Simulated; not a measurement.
Reactions of C2H9FSi2, SMILES `C[SiH2]C[SiH2]F`.

Computed with an electronic-structure code on PBE0-D4/def2-TZVP structures; ΔE is electronic, products minus reactants. CBS: MP2 limit from def2 TZ/QZ plus the TZ coupled-cluster correction, frozen cores. This one scheme is used for every species. DFT in def2-TZVPP. def2 core potentials past Kr. For Sb, Se outer-core shells are correlated without core-valence functions, which leaves a few kJ/mol of doubt a bond. Scalar relativity is left out up to krypton. Each species was taken in one conformer, which may not be the lowest.

```tsv
reaction	B2PLYP (kJ/mol)	PBE-D4 (kJ/mol)	MP2/CBS(def2) (kJ/mol)	ωB97M-V (kJ/mol)	CCSD(T)/CBS(def2) (kJ/mol)
`C[SiH2]C[SiH2]F` + `[CH3][AlH][CH3]` → `[CH3][AlH][CH2][SiH2]F` + `C[SiH2]C`	-12	-12	-11	-11	-11
`C[SiH2]C[SiH2]F` + `[AlH2][SH]` → `C[SiH2]C[S][AlH2]` + `F[SiH3]`	111	103	102	108	106
`C[SiH2]C[SiH2]F` + `B[SeH]` → `B[Se][SiH2]F` + `C[SiH2]C`	-46	-47	-51	-43	-46
`C[SiH2]C[SiH2]F` → `C[SiH2]CF` + `[SiH2]`	483	476	529	483	495
`C[SiH2]C[SiH2]F` + HCl → `C[SiH2]C[SiH2]Cl` + H–F	41	29	29	37	34
`C[SiH2]C[SiH2]F` + `CO[SiH2]N` → `CO[SiH2]N[SiH2]F` + `C[SiH2]C`	-67	-57	-64	-63	-64
`C[SiH2]C[SiH2]F` + ethanol → `CCO[SiH2]C` + `C[SiH2]F`	-95	-80	-90	-89	-89
`C[SiH2]C[SiH2]F` → `C[SiH2]F` + `C[SiH]`	230	238	259	235	240
`C[SiH2]C[SiH2]F` + `[OH][Sb]([F])[F]` → `C[O][Sb]([F])[F]` + `F[SiH2]C[SiH3]`	94	96	104	98	98
`C[SiH2]C[SiH2]F` + `[CH3][AlH2]` → `[CH3][AlH][CH2][SiH2]F` + `C[SiH3]`	-16	-15	-13	-13	-14
```

Largest T1 diagnostic: 0.015, for `[OH][Sb]([F])[F]`.

Wall times of runs on species here (2 to 15 atoms): PBE-D4/def2-TZVPP single point (25 runs), 0.2 to 7 s each on 2 to 4 threads, plus one NVIDIA H100 GPU for 3 of the runs; PBE0-D4/def2-TZVP vibrational analysis (17 runs), 0.9 s to 3.2 min each on 2 to 4 threads. They ran on various AMD EPYC, Arm Neoverse and Intel Xeon processors (where recorded). Some hosts and some GPUs were shared, and the program was a development build.
